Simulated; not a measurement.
Results of a calculation; reference values are marked as such.
The mean radii <r> (bohr) of the occupied orbitals of an atom or ion are listed with their occupations. Code: a radial shooting solver on a logarithmic mesh with Libxc functionals. Model: scalar-relativistic Kohn-Sham, PBE, spin-polarised, spherical densities, finite nucleus; Fermi nuclear charge, rms radius of each element as measured or else 0.836 A^(1/3) + 0.57 fm.

orbital  occ.      <r>
1s down     1  0.01143
1s up       1  0.01143
2s up       1  0.04791
2s down     1  0.04791
2p up       3  0.04634
2p down     3  0.04634
3s up       1   0.1241
3s down     1   0.1241
3p up       3   0.1311
3p down     3   0.1311
3d up       5   0.1201
3d down     5   0.1201
4s up       1   0.2655
4s down     1   0.2655
4p up       3   0.2912
4p down     3   0.2912
4d up       5   0.3004
4d down     5   0.3003
4f up       7   0.2882
4f down     7   0.2881
5s up       1   0.5288
5s down     1   0.5279
5p up       3   0.5953
5p down     3   0.5943
5d up       5   0.6624
5d down     5   0.6617
6s up       1   0.9844
6s down     1   0.9879
5f up       4   0.7566

Name the element and its charge. Open shells, if any, are filled with parallel spins first.

Answer. Z = 103, lawrencium, charge +19: Lr19+ in [Hg] 5f4. The 1s radius gives Z: for a bare nucleus <r> = (2 gamma + 1)/(2Z) with gamma = sqrt(1 - (Z/c)^2), 0.01126 bohr for Z = 103, and screening makes it slightly larger (0.01143 here). The occupations add up to 84, and the charge is Z minus that.

Timing: the run behind this took 0.33 s on one thread (processor not recorded).
